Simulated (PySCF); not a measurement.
Dipole moment of molecules with a metal or metalloid centre, at PBE and at CAM-B3LYP.

Values in D, from PySCF. Where two bases are given, the first is that of PBE. CAM-B3LYP is a level with its own limits.

```json
[
 {"system": "Ge(OH)2(SH)2 singlet", "basis": "def2-TZVP", "PBE": "1.38", "CAM-B3LYP": "1.34", "PBE − CAM-B3LYP": "0.04"},
 {"system": "Ge(H)3(Cl) singlet", "basis": "def2-TZVP", "PBE": "1.85", "CAM-B3LYP": "2.02", "PBE − CAM-B3LYP": "-0.17"},
 {"system": "[CH3][Ge]([CH3])([CH3])[SiH2][SiH2]Cl singlet", "basis": "def2-SVP", "PBE": "1.55", "CAM-B3LYP": "1.53", "PBE − CAM-B3LYP": "0.02"},
 {"system": "Zn(k2OAc)2 singlet", "basis": "def2-TZVP", "PBE": "0.08", "CAM-B3LYP": "0.08", "PBE − CAM-B3LYP": "0.01"},
 {"system": "Cd(iPr)(OSiH3) singlet", "basis": "def2-TZVP", "PBE": "4.13", "CAM-B3LYP": "4.30", "PBE − CAM-B3LYP": "-0.17"},
 {"system": "Sn(Vi)(NH2)2(NMe2) singlet", "basis": "def2-SVP", "PBE": "1.32", "CAM-B3LYP": "1.43", "PBE − CAM-B3LYP": "-0.10"},
 {"system": "Se(I)(SeH) singlet", "basis": "def2-TZVP", "PBE": "1.31", "CAM-B3LYP": "1.19", "PBE − CAM-B3LYP": "0.12"},
 {"system": "F[Si](F)(F)S[Si](F)(F)F singlet", "basis": "def2-TZVP", "PBE": "0.99", "CAM-B3LYP": "1.12", "PBE − CAM-B3LYP": "-0.13"},
 {"system": "Si(H)2(OH)(SiMe3) singlet", "basis": "def2-SVP", "PBE": "0.42", "CAM-B3LYP": "0.53", "PBE − CAM-B3LYP": "-0.11"},
 {"system": "CB(C)N(C)[SiH2]N singlet", "basis": "def2-SVP", "PBE": "2.10", "CAM-B3LYP": "2.02", "PBE − CAM-B3LYP": "0.08"},
 {"system": "Be(iPr)2 singlet", "basis": "def2-SVP", "PBE": "0.10", "CAM-B3LYP": "0.21", "PBE − CAM-B3LYP": "-0.11"},
 {"system": "Si(OH)2(OMe)(OSiH3) singlet", "basis": "def2-TZVP", "PBE": "0.75", "CAM-B3LYP": "0.72", "PBE − CAM-B3LYP": "0.03"},
 {"system": "Ga(Me)2(OiPr) singlet", "basis": "def2-SVP", "PBE": "0.71", "CAM-B3LYP": "0.83", "PBE − CAM-B3LYP": "-0.12"},
 {"system": "Si(Cl)2(H)(SeH) singlet", "basis": "def2-TZVP", "PBE": "1.26", "CAM-B3LYP": "1.40", "PBE − CAM-B3LYP": "-0.13"},
 {"system": "Si(Me)(Et)(OMe)(NH2) singlet", "basis": "def2-SVP", "PBE": "0.61", "CAM-B3LYP": "0.76", "PBE − CAM-B3LYP": "-0.15"},
 {"system": "Si(Me)(OMe)(SeH)2 singlet", "basis": "def2-TZVP", "PBE": "2.33", "CAM-B3LYP": "2.53", "PBE − CAM-B3LYP": "-0.20"},
 {"system": "B(Me)(OMe)(OEt) singlet", "basis": "def2-SVP", "PBE": "1.69", "CAM-B3LYP": "1.91", "PBE − CAM-B3LYP": "-0.22"},
 {"system": "Ge(H)2(Vi)(OH) singlet", "basis": "def2-TZVP", "PBE": "1.71", "CAM-B3LYP": "1.84", "PBE − CAM-B3LYP": "-0.14"},
 {"system": "Al(H)(OMe)(tBu) singlet", "basis": "def2-SVP", "PBE": "1.35", "CAM-B3LYP": "1.36", "PBE − CAM-B3LYP": "-0.01"},
 {"system": "O=C[SiH2][SiH2]S singlet", "basis": "def2-TZVP", "PBE": "2.17", "CAM-B3LYP": "2.45", "PBE − CAM-B3LYP": "-0.28"},
 {"system": "c1coc(Cc2ccc[se]2)c1 singlet", "basis": "def2-SVP", "PBE": "1.04", "CAM-B3LYP": "1.10", "PBE − CAM-B3LYP": "-0.06"},
 {"system": "CC(C)[SiH2][SiH2]O[SiH3] singlet", "basis": "def2-SVP", "PBE": "0.89", "CAM-B3LYP": "0.79", "PBE − CAM-B3LYP": "0.10"},
 {"system": "COC[SiH2]c1cccs1 singlet", "basis": "def2-SVP", "PBE": "1.22", "CAM-B3LYP": "1.28", "PBE − CAM-B3LYP": "-0.06"},
 {"system": "B[SiH2][Si](C)(C)C singlet", "basis": "def2-SVP", "PBE": "1.18", "CAM-B3LYP": "0.75", "PBE − CAM-B3LYP": "0.43"}
]
```

Q: What do these rows say about the size and sign of the difference from CAM-B3LYP?

A: The mean difference from CAM-B3LYP is -0.06 D (median -0.11) and the mean absolute one 0.12 D (median 0.11); PBE lies above in 8 and below in 16 of 24 cases. It is closest for Zn(k2OAc)2 singlet (0.01), Al(H)(OMe)(tBu) singlet (-0.01), [CH3][Ge]([CH3])([CH3])[SiH2][SiH2]Cl singlet (0.02) and furthest off for B[SiH2][Si](C)(C)C singlet (0.43), O=C[SiH2][SiH2]S singlet (-0.28), B(Me)(OMe)(OEt) singlet (-0.22).
